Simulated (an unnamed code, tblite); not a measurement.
Series InEt2X: gap (eV) at several levels, gas phase, relaxed structures; the unnamed code, xTB through tblite. Core potentials for In in the def2 sets, no spin–orbit coupling. The structures are stationary points that may keep the symmetry of their start.

| species | state | geometry | GFN2-xTB | PBE-D4/def2-SVP | PBE-D4/def2-TZVP | r2SCAN-D4/def2-TZVP | PBE0-D4/def2-SVP | PBE0-D4/def2-TZVP |
| --- | --- | --- | --- | --- | --- | --- | --- | --- |
| InEt2Br (C4H10BrIn) | singlet | PBE0-D4/def2-SVP | 3.33 | 3.93 | 3.95 | 4.40 | 5.79 | 5.77 |
| InEt2(nPr) (C7H17In) | singlet | PBE-D4/def2-SVP | 3.50 | 3.50 | 3.47 | 3.91 | 5.36 | 5.29 |
| InEt2(OiPr) (C7H17InO) | singlet | PBE0-D4/def2-SVP | 3.35 | 3.78 | 3.81 | 4.29 | 5.86 | 5.83 |
| InEt2(iBu) (C8H19In) | singlet | r2SCAN-D4/def2-SVP | 3.73 | 3.58 | 3.54 | 3.98 | 5.45 | 5.38 |

(1) Estimate the rows for InEt2(NMe2) (C6H16InN) (singlet, PBE0-D4/def2-SVP geometry).

(1) 
```tsv
species	state	geometry	GFN2-xTB	PBE-D4/def2-SVP	PBE-D4/def2-TZVP	r2SCAN-D4/def2-TZVP	PBE0-D4/def2-SVP	PBE0-D4/def2-TZVP
InEt2(NMe2) (C6H16InN)	singlet	PBE0-D4/def2-SVP	2.01	3.07	3.02	3.44	4.90	4.83
```

Over the 5 species that have every level, the mean is 3.18 at GFN2-xTB, 3.57 at PBE-D4/def2-SVP, 3.56 at PBE-D4/def2-TZVP, 4.00 at r2SCAN-D4/def2-TZVP, 5.47 at PBE0-D4/def2-SVP, 5.42 at PBE0-D4/def2-TZVP. Orbital gaps grow with the share of exact exchange and aren't one observable across functionals.

Hardware: 74 timed runs behind this (inputs of 16 to 28 atoms), on 1 to 4 threads of various AMD EPYC, Arm Neoverse and Intel Xeon processors, plus one NVIDIA H100 GPU for 8 of the runs. The unnamed code was a development build.
